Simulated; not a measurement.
PBE against PBE0 for H2O3Si2, multiplicity 1. Each level is taken at its own relaxed geometries (where no basis is named, def2-TZVP; DFT functionals carry a dispersion term only where D3 is named).

The structure compared is the lowest at PBE0 among those that both levels reach and that pass the checks made (modes over 15 cm⁻¹, clear bonding, no singlet with degenerate open orbitals and, where defined, T1 under 0.022 for singlets or 0.03 for open shells and <S²> within 0.1 of the pure value). Its geometry at PBE0:

```xyz
7

Si     1.0106     0.1459     0.0282
Si    -1.0106    -0.1459    -0.0282
O      0.1986    -1.3404    -0.1793
O     -0.0894     0.8286    -1.0834
O     -0.1092     0.5118     1.2627
H      2.4584     0.3550     0.0686
H     -2.4584    -0.3550    -0.0687
```
Charge 0, spin multiplicity 1.

```
quantity                                                                                      PBE   PBE0  PBE − PBE0
------------------------------------------------------------------------------------------  -----  -----  ----------
O=[Si]1O[Si@H]1O (C1) above the triply O-bridged cage O1[SiH]2O[SiH]1O2 (D3h) (kcal/mol)     13.7   19.4        -5.7
mean O–Si bond (Å)                                                                          1.730  1.706      +0.023
mean Si–H bond (Å)                                                                          1.475  1.463      +0.011
Si···Si distance (Å)                                                                        2.062  2.043      +0.019
highest mode (cm⁻¹)                                                                          2279   2356         -77
harmonic zero-point energy (kcal/mol)                                                       18.45  19.46       -1.01
```

Energy differences are electronic, without zero-point terms. The ab initio and DFT runs are restricted. Only some starts were tried; other isomers or loose complexes may lie lower. Modes are matched by rank, not by symmetry. 

PBE0 is itself an approximate functional, so these are differences between two approximations. Differences are taken before rounding.
Bonds are judged by distance (1.2 times the sum of covalent radii, 1.32 for bridging hydrogen, 1.5 where pieces are held stiffly; atoms across a flat four-ring of two O, N, S or halogen bridges, and doubly bridged s-block atoms, are not joined). The two Si atoms of the cage are held close by the three O bridges and are not counted as bonded.
